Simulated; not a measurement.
Input:

Input:
```yaml
crystal:
  periodic: [false, false, false]
  atoms:
    - {symbol: Sr, position_ang: [-0.00000000, -0.00000000, -0.38660307]}
    - {symbol: F, position_ang: [0.00000000, 0.00000000, 1.63232406]}
basis:
  gaussian:
    orbitals: def2-SVPD
total_charge: 1
magnetization: {spin_polarized: false}
correlation: {method: ccsd_t, electrons: outside_noble_gas}
output: {forces: true}
```

Predict the final energy.

-129.81440 Eh (CCSD(T)/def2-SVPD). The basis has 49 functions.
